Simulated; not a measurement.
A nudged elastic band was laid between two geometries of CH₈BClSi₂ (13 atoms, charge 0, multiplicity 1).

All numbers below come from an electronic-structure code, RKS BHLYP-D4/def2-SVP.

```
movable images  : 5
climbing image  : yes
spring          : 5.0 eV/Å²
optimiser       : quadratic models (default)
start path      : through a guess of the saddle point
force threshold : 0.05 eV/Å
iteration limit : 60
end points      : relaxed
```

First end point:

```xyz
13
Properties=species:S:1:pos:R:3
B -0.405 2.080 1.245
Si -1.360 0.775 0.051
Si 0.485 -0.319 -0.917
C 0.778 -2.040 -0.254
Cl 2.121 0.876 -0.343
H -0.183 3.201 0.890
H -0.016 1.736 2.325
H -2.179 -0.231 0.777
H -2.200 1.392 -1.007
H 0.474 -0.325 -2.397
H 1.721 -2.446 -0.631
H -0.035 -2.705 -0.562
H 0.819 -2.030 0.838
```

Last end point:

```xyz
13
Properties=species:S:1:pos:R:3
B -0.401 2.035 1.273
Si -1.363 0.787 0.028
Si 0.474 -0.318 -0.941
C 0.786 -2.016 -0.232
Cl 2.112 0.900 -0.424
H -0.006 1.641 2.332
H -0.179 3.171 0.971
H -2.215 -0.220 0.714
H -2.172 1.451 -1.024
H 0.444 -0.370 -2.419
H 1.726 -2.424 -0.612
H -0.026 -2.696 -0.509
H 0.842 -1.975 0.859
```

Q: Which bonds break or form, and what moves?

A: No bond is made or broken. The dihedral H7–B1–Si2–Si3 goes from -83 to 97°.

Q: Give the energies along the band, and the barrier.

A: It converged. The highest image is number 3 of 0 to 6, 0.092 eV above the ends, which have the same energy within 2 meV. A vibrational analysis at the climbing image gives one clearly imaginary mode, 150i cm⁻¹: a first-order saddle point.

| image | path coordinate (Å) | energy (eV) | dihedral H7–B1–Si2–Si3 (°) |
| --- | --- | --- | --- |
| 0 | 0.00 | 0.000 | -83 |
| 1 | 1.07 | 0.004 | -73 |
| 2 | 2.15 | 0.047 | -40 |
| 3 | 3.23 | 0.092 | 3 |
| 4 | 4.47 | 0.061 | 53 |
| 5 | 5.71 | 0.014 | 94 |
| 6 | 6.95 | 0.000 | 97 |

Q: What is the geometry of the highest image?

A: 
```xyz
13
Properties=species:S:1:pos:R:3
B -0.570 1.809 1.558
Si -1.218 0.896 -0.127
Si 0.463 -0.398 -1.113
C 0.902 -1.918 -0.117
Cl 2.133 0.859 -1.163
H -1.333 2.468 2.206
H 0.559 1.721 1.946
H -2.412 0.058 0.173
H -1.641 1.945 -1.094
H 0.169 -0.777 -2.514
H 1.757 -2.436 -0.558
H 0.055 -2.611 -0.094
H 1.157 -1.651 0.912
```

Q: What are the harmonic wavenumbers there?

A: 150i, 49, 91, 122, 172, 187, 246, 366, 420, 531, 584, 625, 656, 690, 748, 765, 812, 862, 926, 944, 954, 1211, 1323, 1479, 1487, 2245, 2252, 2287, 2646, 2745, 3116, 3212, 3222 cm⁻¹.

The band took 20 iterations and roughly 14 core-minutes.

Time of the run: 7.2 min on 2 threads of Arm Neoverse V1, with other jobs on the host, peak memory 0.3 GiB.
